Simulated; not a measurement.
The numbers below are computed, except where a source is named.
All-electron atom: Sg I in [Rn] 5f14 6d4 7s2. Code: a radial shooting solver on a logarithmic mesh with Libxc functionals. Model: scalar-relativistic Kohn-Sham, RPBE, spin-polarised, spherical densities, point nucleus; open shells are filled with parallel spins first (spin-orbit coupling, left out, can overturn this in heavy ions).

Normalised radial functions P(r) = r R(r), r in bohr:

| r | 5f up | 6d up | 7p up |
|---|---|---|---|
| 0.0005596 | 0.0000 | 0.0000 | 0.0004 |
| 0.0007769 | 0.0000 | 0.0000 | 0.0007 |
| 0.001087 | 0.0000 | 0.0000 | 0.0011 |
| 0.001521 | 0.0000 | 0.0000 | 0.0019 |
| 0.002112 | 0.0000 | 0.0001 | 0.0031 |
| 0.002955 | 0.0000 | 0.0003 | 0.0051 |
| 0.004135 | 0.0000 | 0.0006 | 0.0082 |
| 0.00574 | 0.0001 | 0.0014 | 0.0130 |
| 0.008033 | 0.0002 | 0.0033 | 0.0200 |
| 0.01124 | 0.0006 | 0.0075 | 0.0293 |
| 0.0156 | 0.0018 | 0.0161 | 0.0391 |
| 0.02184 | 0.0056 | 0.0335 | 0.0459 |
| 0.03056 | 0.0168 | 0.0638 | 0.0413 |
| 0.04242 | 0.0454 | 0.1060 | 0.0172 |
| 0.05936 | 0.1139 | 0.1471 | -0.0262 |
| 0.08306 | 0.2495 | 0.1440 | -0.0610 |
| 0.1153 | 0.4485 | 0.0491 | -0.0409 |
| 0.1613 | 0.6307 | -0.1233 | 0.0405 |
| 0.2258 | 0.5764 | -0.2095 | 0.0849 |
| 0.3134 | 0.1169 | -0.0446 | -0.0027 |
| 0.4386 | -0.6225 | 0.2504 | -0.1184 |
| 0.6088 | -1.1289 | 0.2795 | -0.0528 |
| 0.852 | -1.1012 | -0.0833 | 0.1414 |
| 1.192 | -0.7193 | -0.5200 | 0.1928 |
| 1.655 | -0.3435 | -0.7123 | 0.0105 |
| 2.316 | -0.1151 | -0.6357 | -0.2712 |
| 3.241 | -0.0258 | -0.4192 | -0.4577 |
| 4.499 | -0.0035 | -0.2084 | -0.4639 |
| 6.295 | -0.0002 | -0.0764 | -0.3524 |
| 8.809 | 0.0000 | -0.0179 | -0.1798 |
| 12.23 | 0.0000 | -0.0024 | -0.0602 |
| 17.11 | 0.0000 | -0.0001 | -0.0120 |

5f up: eigenvalue -29.436 eV, 1 radial node at r = 0.332 bohr, <r> = 0.866 bohr, 90 % of the charge inside 1.34 bohr. 6d up: eigenvalue -4.335 eV, 3 radial nodes at r = 0.128, 0.330, 0.802 bohr, <r> = 2.32 bohr, 90 % of the charge inside 3.66 bohr. 7p up (empty): eigenvalue -1.403 eV, 5 radial nodes at r = 0.0490, 0.139, 0.311, 0.669, 1.68 bohr, <r> = 5.01 bohr, 90 % of the charge inside 7.73 bohr.

The run behind this took 0.44 s of wall time on one thread of Intel Xeon Platinum 8375C. The host was shared with other jobs, which can slow a run.
